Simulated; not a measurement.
Results of a calculation; reference values are marked as such.
Problem. Ionisation ladder of berkelium, from Bk XXXVIII to Bk XLV. Each ion is in the ground configuration listed by NIST, and IE = E(next ion) - E(this ion). Level of theory: scalar-relativistic Kohn-Sham, r2SCAN, spin-unpolarised, spherical densities, finite nucleus; meta-GGA in the generalised Kohn-Sham scheme; Fermi nuclear charge, rms radius 5.82 fm (estimated from 0.836 A^(1/3) + 0.57 fm) (a radial shooting solver on a logarithmic mesh with Libxc functionals).

| species | configuration | IE, Delta-SCF (eV) | -e(HOMO) (eV) | HOMO |
|---|---|---|---|---|
| Bk XXXVIII | [Kr] 4d10 4f14 | ? | 1639.5 | 4f |
| Bk XXXIX | [Kr] 4d10 4f13 | ? | 1709.9 | 4f |
| Bk XL | [Kr] 4d10 4f12 | 1816.8 | 1781.4 | 4f |
| Bk XLI | [Kr] 4d10 4f11 | ? | 1853.9 | 4f |
| Bk XLII | [Kr] 4d10 4f10 | 1963.9 | 1927.5 | 4f |
| Bk XLIII | [Kr] 4d10 4f9 | 2039.0 | 2002.1 | 4f |
| Bk XLIV | [Kr] 4d10 4f8 | ? | 2077.7 | 4f |
| Bk XLV | [Kr] 4d10 4f7 | 2192.2 | 2154.4 | 4f |

Estimate the withheld Delta-SCF values.

Solution. Bk XXXVIII: 1673.9 eV (NIST 1550); Bk XXXIX: 1744.9 eV (NIST 1630); Bk XLI: 1889.9 eV (NIST 1800); Bk XLIV: 2115.1 eV (NIST 2050).

Beside tabulated values, note that spin-unpolarised runs miss the spin-polarisation part of the exchange energy of open shells, and scalar-relativistic runs lack spin-orbit coupling.

Run times: 9 timed runs behind this took 0.13 to 6.1 s of wall time each (median 0.17 s), on one thread (processor not recorded).
